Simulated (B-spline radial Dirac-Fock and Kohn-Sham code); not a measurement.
## How the binding energies of Db⁸⁷⁺ add up

System: dubnium as Db⁸⁷⁺ in the configuration 1s2 2s2 2p6 3s2 3p6 (predicted ground configuration); nuclear rms radius 5.9599 fm (A = 268).

Method: Dirac-Fock (average of configuration) total-energy differences with a finite nucleus, the Breit interaction including its frequency dependence, and self-energy and vacuum-polarisation corrections. Computed with an atomic code on a B-spline grid. Electron correlation is not included. Energies are counted from the vacuum level.

All terms are in eV, carry their sign (relaxation lowers the binding energy) and add up to the binding energy; ⟨r⟩ is the mean radius of the orbital in the initial state.

```csv
subshell,−ε (Koopmans),relaxation,Gaunt,retardation,QED,binding energy,⟨r⟩ (bohr)
K (1s),170492.8,-48.37,-856.16,83.60,-415.28,169256.6,0.011
L1 (2s),40340.2,-10.61,-111.12,8.92,-76.87,40150.5,0.045
L2 (2p1/2),39406.4,-15.06,-177.66,11.24,-12.59,39212.4,0.036
L3 (2p3/2),31714.0,-9.44,-98.60,24.71,-11.84,31618.8,0.048
M1 (3s),15780.1,-1.32,-28.23,3.05,-19.92,15733.7,0.114
M2 (3p1/2),15398.9,-1.81,-44.22,3.31,-4.17,15352.0,0.105
M3 (3p3/2),13327.5,-1.12,-25.76,7.56,-4.16,13304.1,0.124
```

For the deepest level, K (1s), the Breit terms make up -0.456 % of the binding energy, QED -0.245 % and orbital relaxation -0.029 %.

Spin-orbit splittings: 2p 7593.5 eV, 3p 2047.9 eV.

Going to the tabulated ground configuration of the next ion removes an electron from M3 (3p3/2), computed at 13304.1 eV. NIST lists 13300 ± 250 eV as the ionisation energy of this species (theoretical), -4.07 eV from the computed value, within the stated uncertainty.
